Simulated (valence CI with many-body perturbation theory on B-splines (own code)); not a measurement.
**Th⁴¹⁺: magnetic and hyperfine properties of the levels**

Calculated by configuration interaction combined with many-body perturbation theory (CI+MBPT): three valence electrons over a frozen Dirac-Fock core [Kr] 4d10, radial functions for each j: 7 s, 7 p, 7 d, 7 f, 4 g, 2 h, with the one-electron correlation potential Σ1, the two-electron term Σ2, the three-electron term Σ3, Breit, model QED; selected CI, second order for the rest, scaled by the run's own slope (own B-spline code, finite nucleus).

No measured spectrum was set against this ion. As an estimate, large intervals hold to a few tenths of a per cent, small ones and those within an open d or f shell to about a per cent. Excitations out of the core, of the other parity, are not computed and may begin above about 234 eV (a cautious bound); beyond it only levels of the ground parity were kept, without lifetimes.

A/g_I is the dipole constant over the nuclear g factor μ/I (μ in nuclear magnetons, uniformly magnetised nucleus), B/Q the quadrupole constant per barn. Both hold the static response of the core; the bare values leave it out. Large factors of s and p1/2 electrons are usually good to 5 to 10 %; those of open d and f shells near neutrality can be off by tens of per cent, and small factors of p3/2, d and f electrons come from cancelling terms and can be off by a factor of two or in sign, in half-filled shells by more. B is blank for J = 1/2, where it vanishes, and for nearly pure S terms. Energies count from the lowest level.

Levels are named by their leading jj configuration (3d3/2^4 stands for four electrons in 3d with j = 3/2), which in mixed levels can hold well under half, so a name can repeat and another be missing. Letters in brackets count levels of one name in rising energy.

| Level | E (eV) | g | A/g_I (MHz) | A/g_I bare | B/Q (MHz/b) | B/Q bare |
| --- | --- | --- | --- | --- | --- | --- |
| (4f5/2^3) J=9/2 | 0.000 | 0.798 | 11400 | 11200 | 1900 | 1760 |
| (4f5/2^3) J=3/2 | 6.799 | 0.767 | 11700 | 11300 | -980 | -900 |
| (4f5/2^3) J=5/2 | 10.937 | 0.784 | 11400 | 11100 | 1720 | 1590 |
| (4f5/2^2 4f7/2) J=11/2 [a] | 10.979 | 0.974 | 8500 | 8610 | 4000 | 3610 |
| (4f5/2^2 4f7/2) J=9/2 [a] | 14.801 | 0.999 | 8480 | 8690 | -4000 | -3680 |
| (4f5/2^2 4f7/2) J=13/2 | 16.515 | 1.027 | 8000 | 8270 | 10500 | 9570 |
| (4f5/2^2 4f7/2) J=5/2 [a] | 17.165 | 0.972 | 8200 | 8270 | -7840 | -7200 |
| (4f5/2^2 4f7/2) J=3/2 [a] | 17.394 | 1.327 | 3210 | 4180 | -3820 | -3560 |
| (4f5/2^2 4f7/2) J=7/2 [a] | 17.554 | 1.001 | 8330 | 8530 | -8730 | -8010 |
| (4f5/2^2 4f7/2) J=15/2 | 19.900 | 1.052 | 7830 | 8180 | 18300 | 16600 |
| (4f5/2^2 4f7/2) J=7/2 [b] | 20.329 | 1.058 | 6830 | 7100 | 4470 | 4030 |
| (4f5/2^2 4f7/2) J=1/2 | 22.724 | 0.266 | 23700 | 22600 |  |  |
| (4f5/2^2 4f7/2) J=3/2 [b] | 22.867 | 1.064 | 7700 | 8090 | 2700 | 2520 |
| (4f5/2^2 4f7/2) J=11/2 [b] | 22.892 | 1.055 | 7360 | 7680 | 6760 | 6030 |
| (4f5/2^2 4f7/2) J=5/2 [b] | 22.954 | 1.118 | 6720 | 7230 | 7610 | 7000 |
| (4f5/2^2 4f7/2) J=9/2 [b] | 24.369 | 1.112 | 6420 | 6870 | 6700 | 6040 |
| (4f5/2 4f7/2^2) J=13/2 [a] | 25.488 | 1.019 | 7290 | 7450 | 10600 | 9690 |
| (4f5/2 4f7/2^2) J=9/2 [a] | 28.649 | 1.071 | 7130 | 7490 | -5420 | -4920 |
| (4f5/2 4f7/2^2) J=15/2 | 29.272 | 1.069 | 6850 | 7160 | 16400 | 14900 |
| (4f5/2 4f7/2^2) J=7/2 [a] | 29.394 | 1.063 | 6520 | 6780 | -7590 | -6950 |
| (4f5/2 4f7/2^2) J=11/2 [a] | 29.808 | 1.073 | 6430 | 6720 | 2730 | 2410 |
| (4f5/2 4f7/2^2) J=3/2 [a] | 30.759 | 1.251 | 2690 | 3310 | -1390 | -1220 |
| (4f5/2 4f7/2^2) J=5/2 [a] | 32.659 | 1.177 | 4970 | 5520 | -8830 | -8090 |
| (4f5/2 4f7/2^2) J=9/2 [b] | 33.415 | 1.058 | 6380 | 6610 | 6790 | 6190 |
| (4f5/2^2 4f7/2) J=7/2 [c] | 33.416 | 1.319 | 3530 | 4510 | 14700 | 13300 |
| (4f5/2 4f7/2^2) J=11/2 [b] | 34.286 | 1.107 | 6570 | 7010 | 2190 | 1960 |
| (4f5/2 4f7/2^2) J=1/2 | 34.489 | 0.385 | 19400 | 18300 |  |  |
| (4f5/2 4f7/2^2) J=13/2 [b] | 35.368 | 1.055 | 7250 | 7550 | 10600 | 9760 |
| (4f5/2 4f7/2^2) J=17/2 | 36.193 | 1.053 | 7120 | 7400 | 28700 | 26200 |
| (4f5/2 4f7/2^2) J=3/2 [b] | 36.364 | 1.006 | 8050 | 8230 | 7470 | 6780 |
| (4f5/2 4f7/2^2) J=5/2 [b] | 37.870 | 0.995 | 8880 | 9110 | -474 | -380 |
| (4f7/2^3) J=15/2 | 40.954 | 1.070 | 6070 | 6320 | 15400 | 14000 |
| (4f7/2^3) J=9/2 [a] | 40.986 | 1.119 | 6100 | 6550 | -976 | -871 |
| (4f5/2 4f7/2^2) J=7/2 [b] | 42.035 | 1.045 | 5320 | 5390 | 21900 | 20000 |
| (4f5/2 4f7/2^2) J=7/2 [c] | 43.717 | 1.082 | 7440 | 7880 | 4870 | 4440 |
| (4f7/2^3) J=9/2 [b] | 44.806 | 1.076 | 6630 | 6960 | 1290 | 1250 |
| (4f7/2^3) J=3/2 | 46.061 | 1.084 | 5860 | 6140 | -9060 | -8230 |
| (4f7/2^3) J=11/2 | 46.099 | 1.106 | 5790 | 6150 | 3060 | 2810 |
| (4f7/2^3) J=5/2 | 48.199 | 1.111 | 6910 | 7400 | 13800 | 12500 |
| (4f5/2 4f7/2^2) J=5/2 [c] | 58.394 | 0.889 | 9280 | 9130 | 19600 | 17900 |

Q: Take the isotope of mass number 229, with I = 5/2, μ = 0.46 μN and Q = 3.11 b. What is the hyperfine structure of (4f5/2^3) J=5/2?

A: From the table A = 2100 MHz, B = 5360 MHz. Shifts from the centre of gravity in MHz: F = 0: -14600, F = 1: -13800, F = 2: -11700, F = 3: -7330, F = 4: 749, F = 5: 14500.

The calculation behind this took 54 s of wall time on one thread of Intel Xeon at 2.3 GHz. The host was shared, so the time is rough.
